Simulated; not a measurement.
# A basis-limit estimate, worked out

An elementary step of C$_{3}$H$_{12}$BN, singlet (C₃H₉B ([CH3][B]([CH3])[CH3]) + NH₃ → C₂H₈BN ([CH3][B]([CH3])[NH2]) + CH₄; bonds formed: C2–H5; dative contacts that become bonds: B1–N6; bonds broken: B1–C2, H5–N6). “Start” is the structure reached by relaxing down from the saddle towards the reactants; PBE0-D4/def2-TZVP structures. The saddle:

```xyz
17
angstrom
B -0.0993 0.1437 -0.1398
C 0.7658 -0.9731 1.0832
C 0.6175 -0.0958 -1.5407
C -1.6550 -0.1590 0.0091
H 0.6952 0.3936 1.0354
N 0.3018 1.5392 0.5053
H 1.8591 -1.0216 1.0947
H 0.3805 -1.0625 2.1036
H 0.4137 -1.8441 0.5320
H 0.4718 -1.1117 -1.9190
H 0.1967 0.5871 -2.2881
H 1.6979 0.0858 -1.5122
H -2.0290 -0.0178 1.0295
H -2.2229 0.5199 -0.6379
H -1.9154 -1.1780 -0.2911
H -0.4305 2.0779 0.9395
H 0.9521 2.1164 -0.0035
```

Program: an electronic-structure code. Basis: def2-TZVPP and def2-QZVPP. Cores are frozen in the correlated methods.

Energies in eV:

| quantity | saddle | start |
| --- | --- | --- |
| Hartree–Fock, triple zeta (X = 3) | -5435.42929 | -5437.63042 |
| Hartree–Fock, quadruple zeta (X = 4) | -5435.69851 | -5437.89467 |
| MP2 correlation, X = 3 | -24.86591 | -24.40444 |
| MP2 correlation, X = 4 | -26.39577 | -25.92615 |
| CCSD(T) correlation, X = 3 | -27.36990 | -26.98111 |

Question: Work out the barrier at the basis limit: extrapolate Hartree–Fock as E(X) = E∞ + A exp(−7.88 √X) and the MP2 correlation as E(X) = E∞ + B X^−2.97 (the exponents that Neese and Valeev fitted for def2-TZVPP and QZVPP), then add CCSD(T) − MP2 in triple zeta.

Answer: Each step is linear, so take the differences first (saddle − start): Hartree–Fock 2.20113 (X = 3) and 2.19616 (X = 4); MP2 correlation -0.46147 and -0.46962; CCSD(T) correlation -0.38879.
Two points give E∞ = E(4) + w [E(4) − E(3)], with w = 1/(exp(7.88 (2 − √3)) − 1) = 0.1377 for Hartree–Fock and w = 1/((4/3)^2.97 − 1) = 0.7407 for the correlation.
Hartree–Fock: 2.19616 + 0.1377 × (-0.00497) = 2.1955 eV.
MP2 correlation: -0.46962 + 0.7407 × (-0.00815) = -0.4757 eV.
CCSD(T) − MP2: -0.38879 − (-0.46147) = 0.0727 eV.
Sum: 2.1955 + (-0.4757) + 0.0727 = 1.7925 eV, or 41.34 kcal/mol. Plain CCSD(T) in triple zeta gives 1.8123 eV, so the larger basis shifts the result by -0.0198 eV.

T1 diagnostic: at most 0.010.

The step is the kind of exchange with an N–H group that builds nitride films in atomic layer and chemical vapour deposition.

Labels in which every atom is bracketed show which atoms are joined, not bond orders.

For scale, one of the runs: CCSD(T)/def2-TZVPP, 323 basis functions, launched by `dft run in.yaml --threads 8 --pin off --events-out ev --progress --plain --max-ram 19148MiB`. Time: 49 s of wall clock on 8 CPU threads of an Intel Xeon 6975P-C; the host was shared. Peak host memory: 16 GiB.
